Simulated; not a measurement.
Neutral fermium inside a hard spherical wall (all orbitals vanish at R), configuration held at [Rn] 5f12 7s2 and not refilled when levels cross. Calculated with a radial shooting solver on a logarithmic mesh with Libxc functionals: scalar-relativistic Kohn-Sham, PBE, spin-polarised, spherical densities, point nucleus; open shells are filled with parallel spins first (spin-orbit coupling, left out, can overturn this in heavy ions). Eigenvalues in eV for spin up, with the zero of energy where the potential of the charges vanishes at infinity; a dash marks a level that is unbound or too diffuse for the functional's potential to be trusted. A positive occupied level is held by the wall or, in an anion where self-interaction has pushed it up, behind a barrier. The pressure on the wall is -dE/dV.

| R (bohr) | E (hartree) | kinetic (hartree) | e(6s) | e(6p) | e(5f) | e(7s) | e(7p, empty) | e(6d, empty) | pressure (GPa) |
|---|---|---|---|---|---|---|---|---|---|
| free | -34733.6723 | 42690.112 | -60.562 | -25.237 | -5.507 | -4.088 | -0.837 | -0.552 | 0 |
| 20 | -34733.6723 | 42690.112 | -60.562 | -25.237 | -5.507 | -4.088 | -0.835 | -0.552 | < 0.0001 |
| 12 | -34733.6721 | 42690.115 | -60.541 | -25.216 | -5.487 | -4.071 | -0.698 | -0.502 | 0.00357 |
| 7 | -34733.6404 | 42690.334 | -59.578 | -24.272 | -4.538 | -3.100 | 1.692 | 0.661 | 1.49 |
| 6 | -34733.5868 | 42690.617 | -58.703 | -23.431 | -3.672 | -1.931 | 4.028 | 1.740 | 5.54 |
| 4 | -34732.9044 | 42693.717 | -53.502 | -18.625 | 1.680 | 8.574 | 22.012 | 8.962 | 144 |
| 3 | -34730.3488 | 42704.928 | -43.089 | -8.176 | 13.284 | 36.922 | 62.997 | 25.068 | 1450 |
| 2.5 | -34725.4160 | 42725.099 | -29.588 | 7.422 | 28.704 | 79.956 | 118.82 | 48.151 | 6070 |
| 2 | -34709.6174 | 42784.387 | 3.098 | 49.029 | 62.841 | 188.59 | 250.14 | 106.84 | 32800 |
| 1.5 | -34645.0189 | 43009.043 | 115.69 | 194.97 | 154.49 | 515.53 | 623.46 | 293.38 | 271000 |

Run times: 10 timed runs behind this took 0.37 to 0.48 s of wall time each (median 0.42 s), on one thread (processor not recorded).
